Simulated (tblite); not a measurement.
C₄H₅FNOS (doublet state).
Bonds: N1–C2 (triple), C2–C3, C3–C4, C4–S5, C4–O6, O6–C7, C7–F8. Hydrogens: H9, H10 on C3; H11 on S5; H12, H13 on C7.
Bond orders are those of one Lewis drawing.

Computed with GFN2-xTB (tblite), gas phase: L-BFGS steps from a force-field or distance-geometry start until the largest atomic force falls under 0.01 eV/Å.

Step 3: E = -706.6973 eV
```
atom  x, y, z in Å  |  force x, y, z in eV/Å
N1     -2.6727   -1.2201   -0.3412    0.267   0.196  -0.068
C2     -1.7702   -0.6477   -0.7515   -0.048  -0.091   0.007
C3     -0.6076    0.0810   -1.2322    0.109   0.093  -0.098
C4      0.0668    0.8344   -0.1283    0.088   0.065  -0.126
S5     -0.3123    2.5091    0.1524   -0.006  -0.089  -0.034
O6      1.2174    0.3398    0.4647   -0.108   0.102   0.220
C7      1.0716   -0.8889    1.0716   -0.023  -0.124   0.043
F8      0.9793   -1.8671    0.1133    0.013  -0.129   0.205
H9     -0.9142    0.7678   -2.0254   -0.215   0.103   0.034
H10     0.1033   -0.6221   -1.6870   -0.120  -0.076   0.135
H11     0.7058    2.7815    0.9687   -0.005  -0.134  -0.029
H12     0.1710   -0.9515    1.7031   -0.097  -0.064  -0.164
H13     1.9573   -1.1156    1.6742    0.145   0.147  -0.126
```

Step 4: E = -706.7159 eV
```
atom  x, y, z in Å  |  force x, y, z in eV/Å
N1     -2.6646   -1.2133   -0.3418    0.041   0.036   0.030
C2     -1.7627   -0.6471   -0.7559    0.085   0.052  -0.017
C3     -0.6020    0.0828   -1.2378   -0.170   0.313   0.029
C4      0.0718    0.8376   -0.1360    0.130  -0.018  -0.100
S5     -0.3125    2.5045    0.1506   -0.053   0.028  -0.015
O6      1.2111    0.3432    0.4799   -0.090   0.039   0.075
C7      1.0706   -0.8930    1.0753    0.020  -0.005  -0.037
F8      0.9796   -1.8758    0.1247    0.038  -0.097   0.080
H9     -0.9273    0.7746   -2.0240   -0.090   0.007   0.068
H10     0.0944   -0.6251   -1.6773    0.145  -0.232  -0.099
H11     0.7053    2.7738    0.9669    0.004  -0.120  -0.021
H12     0.1665   -0.9547    1.6917   -0.169  -0.105   0.031
H13     1.9654   -1.1070    1.6660    0.110   0.101  -0.024
```

Step 5: E = -706.7238 eV
```
atom  x, y, z in Å  |  force x, y, z in eV/Å
N1     -2.6587   -1.2084   -0.3418   -0.039  -0.034   0.064
C2     -1.7568   -0.6459   -0.7589    0.061   0.102   0.017
C3     -0.6011    0.0884   -1.2406   -0.107   0.176   0.021
C4      0.0770    0.8393   -0.1425    0.110   0.023  -0.080
S5     -0.3136    2.5022    0.1493   -0.063   0.071   0.007
O6      1.2057    0.3457    0.4906   -0.050  -0.015  -0.023
C7      1.0703   -0.8952    1.0774   -0.007   0.031  -0.027
F8      0.9804   -1.8831    0.1328    0.059  -0.053   0.007
H9     -0.9371    0.7792   -2.0223   -0.029   0.002   0.039
H10     0.0911   -0.6305   -1.6729    0.139  -0.151  -0.151
H11     0.7051    2.7671    0.9655    0.006  -0.102  -0.017
H12     0.1611   -0.9584    1.6851   -0.140  -0.123   0.113
H13     1.9721   -1.1000    1.6604    0.059   0.074   0.030
```

**Question.** Estimate the geometry and energy of step 6. (The exact step hangs on the optimiser's Hessian estimate; all steps are aligned on step 5, rigid shifts and turns removed.)

**Answer.** E = -706.7276 eV, largest force 0.177 eV/Å
```
atom  x, y, z in Å  |  force x, y, z in eV/Å
N1     -2.6552   -1.2057   -0.3410   -0.027  -0.035   0.059
C2     -1.7535   -0.6439   -0.7597   -0.001   0.092   0.057
C3     -0.6010    0.0931   -1.2423    0.001  -0.003  -0.013
C4      0.0818    0.8413   -0.1476    0.070   0.066  -0.088
S5     -0.3152    2.5020    0.1487   -0.054   0.068   0.025
O6      1.2018    0.3469    0.4963   -0.014  -0.048  -0.059
C7      1.0697   -0.8963    1.0786   -0.043   0.021   0.020
F8      0.9820   -1.8881    0.1376    0.070  -0.011  -0.019
H9     -0.9433    0.7823   -2.0210    0.002   0.014   0.007
H10     0.0906   -0.6353   -1.6725    0.055  -0.023  -0.132
H11     0.7050    2.7614    0.9644    0.005  -0.082  -0.013
H12     0.1560   -0.9627    1.6831   -0.062  -0.121   0.113
H13     1.9769   -1.0946    1.6577   -0.003   0.061   0.044
```

The energy changes by -0.0038 eV. The first-order estimate −F·Δx gives -0.0055 eV and the mean of the old and new forces, exact on a quadratic surface, -0.0038 eV. The step makes an angle of 57° with the force vector and moves no atom by more than 0.008 Å.

What follows is the cost of the whole relaxation. The run took 0.57 s wall on one thread of an Arm Neoverse V1, shared host with 32 logical CPUs at a one-minute load of 7.0.
